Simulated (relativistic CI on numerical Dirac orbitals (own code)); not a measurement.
Energy levels of At LXXV

Method of calculation: Dirac-Coulomb-Breit CI, orbitals from a KLI potential per configuration, a model potential for QED, unscaled Slater integrals (own radial code, finite nucleus).

CI space (outside the closed core [Ne]): 3s, 3p, 3d, 4s, 4p, 4d, 4f, 5s, 5p, 5d, 5f, 5g, 6s, 6p, 6d. Levels of other configurations are missing.

The lowest level is 3s 2S_1/2, with 100 % of that term; Hund's rules for 3s give 2S with J = 1/2, in agreement.

```tsv
No.	Configuration	Term	J	E (10³ cm⁻¹)	%	Lifetime (s)
1	3s	2S	1/2	0.0	100	
2	3p	2P°	1/2	1615.1	100	1.68e-11
3	3p	2P°	3/2	7485.8	100	1.51e-13
4	3d	2D	3/2	9273.1	100	2.00e-13
5	3d	2D	5/2	10566.8	100	2.45e-12
6	4s	2S	1/2	36913.5	100	7.41e-15
7	4p	2P°	1/2	37577.1	100	6.20e-15
8	4p	2P°	3/2	39982.2	100	1.22e-14
9	4d	2D	3/2	40659.6	100	4.85e-15
10	4d	2D	5/2	41218.4	100	4.51e-15
11	4f	2F°	5/2	41563.5	100	2.14e-15
12	4f	2F°	7/2	41810.5	100	2.22e-15
13	5s	2S	1/2	53284.4	100	9.37e-15
14	5p	2P°	1/2	53616.0	100	7.83e-15
15	5p	2P°	3/2	54824.1	100	1.41e-14
16	5d	2D	3/2	55155.3	100	6.43e-15
17	5d	2D	5/2	55443.1	100	6.20e-15
18	5f	2F°	5/2	55614.8	100	4.04e-15
19	5f	2F°	7/2	55741.8	100	4.22e-15
20	5g	2G	7/2	55765.3	100	7.18e-15
21	5g	2G	9/2	55840.4	100	7.30e-15
22	6s	2S	1/2	61932.8	100	1.32e-14
23	6p	2P°	1/2	62121.2	100	1.11e-14
24	6p	2P°	3/2	62810.8	100	1.89e-14
25	6d	2D	3/2	62997.6	100	9.28e-15
26	6d	2D	5/2	63164.4	100	9.17e-15
```

Energies count from the lowest computed level; ° marks odd parity; lifetimes are radiative, by E1, M1, E2, M2 decay to levels of this space only.

The mean weight of the leading LS term, summed over parents, in these 26 levels is 100 %, and that of the leading jj configuration (from the same eigenvectors) 100 %.

At this charge energies of transitions that change n are usually good to better than 1 %, and those within a shell (Δn = 0) to a few per cent.

Time and hardware: the calculation behind this took 0.57 s on one thread (processor not recorded).
